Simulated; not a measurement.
Trial structure: [H9Si4]+ (intended: bonds 9 H–Si, 3 Si–Si), flat 2D drawing taken as the geometry.

```xyz
13

Si    -3.1184    -0.4984     0.0000
Si    -1.3700     1.0970     0.0000
Si     0.8860     0.3805     0.0000
Si     3.1419    -0.3360     0.0000
H     -4.2020    -1.4872     0.0000
H     -4.1059     0.5838     0.0000
H     -2.1292    -1.5826     0.0000
H     -1.6858     2.5358     0.0000
H      1.3324     1.7862     0.0000
H      0.4395    -1.0253     0.0000
H      4.5293    -0.7767     0.0000
H      2.6980    -1.7337     0.0000
H      3.5842     1.0566     0.0000
```
Charge +1, spin multiplicity 1.

Level of theory: PBE0/def2-TZVP, restricted as run.

After 54 energy evaluations the energy has fallen by 213.9 kcal/mol and it rearranges. Against the intended bonding: Newly counted as bonds: Si2–H9 (2.79 → 1.71 Å). The end point (C2): minimum.

Final geometry:
```xyz
13

Si    -3.1185    -0.1049     0.0581
Si    -0.9004     0.5196    -0.4479
Si     0.8879    -0.6985    -0.0160
Si     3.1161     0.0613    -0.1666
H     -3.7780    -0.1726    -1.2656
H     -3.6616     0.9631     0.9254
H     -3.0147    -1.4207     0.7250
H     -0.5317     1.9003    -0.8400
H      0.0256     0.3876     0.9863
H      0.5246    -1.9721     0.6488
H      3.7143    -0.8015    -1.2101
H      3.7139    -0.1428     1.1707
H      3.0224     1.4813    -0.5682
```

Another start of this set ends 10.1 kcal/mol lower at this level (bonds 10 H–Si, 3 Si–Si; C1). The run left the plane of its flat start without a push: numerical noise or an electronic solution of lower symmetry broke it. Bonds are judged by distance (1.2 times the sum of covalent radii, 1.32 for bridging hydrogen, 1.5 where pieces are held stiffly; atoms across a flat four-ring of two O, N, S or halogen bridges, and doubly bridged s-block atoms, are not joined).
